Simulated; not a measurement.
The numbers below are computed, except where a source is named.
The rutherfordium ion Rf35+, 69 electrons, occupied as [Xe] 4f14 5d(3/2: 1, 5/2: 0). Level of theory: Dirac Kohn-Sham, BLYP, spin-unpolarised, spherical densities, finite nucleus; Fermi nuclear charge, rms radius 5.95 fm (estimated from 0.836 A^(1/3) + 0.57 fm) (a radial shooting solver on a logarithmic mesh with Libxc functionals).

Normalised radial functions P(r) = r R(r) (large component), r in bohr:

r	4f5/2	5p1/2
0.00156	0.0000	0.0903
0.002031	0.0000	0.1129
0.002645	0.0000	0.1419
0.003444	0.0000	0.1789
0.004449	0.0001	0.2242
0.005793	0.0002	0.2818
0.007543	0.0004	0.3504
0.009822	0.0009	0.4261
0.01279	0.0023	0.4986
0.01652	0.0054	0.5458
0.02151	0.0130	0.5378
0.02801	0.0304	0.4289
0.03648	0.0684	0.1833
0.04712	0.1437	-0.1757
0.06135	0.2908	-0.5658
0.07989	0.5448	-0.7556
0.104	0.9264	-0.5027
0.1344	1.3841	0.1807
0.175	1.8190	0.9110
0.2278	2.0149	0.9584
0.2967	1.8205	0.0279
0.3832	1.3085	-1.1895
0.499	0.6943	-1.7315
0.6498	0.2518	-1.2639
0.8461	0.0554	-0.5063
1.093	0.0068	-0.1100
1.423	0.0003	-0.0103
1.853	0.0000	-0.0003

4f5/2: eigenvalue -1768.5 eV, 0 radial nodes, <r> = 0.275 bohr, 90 % of the charge inside 0.419 bohr. 5p1/2: eigenvalue -1430.5 eV, 3 radial nodes at r = 0.0419, 0.127, 0.298 bohr, <r> = 0.504 bohr, 90 % of the charge inside 0.708 bohr.

The run behind this took 0.19 s on one thread (processor not recorded).
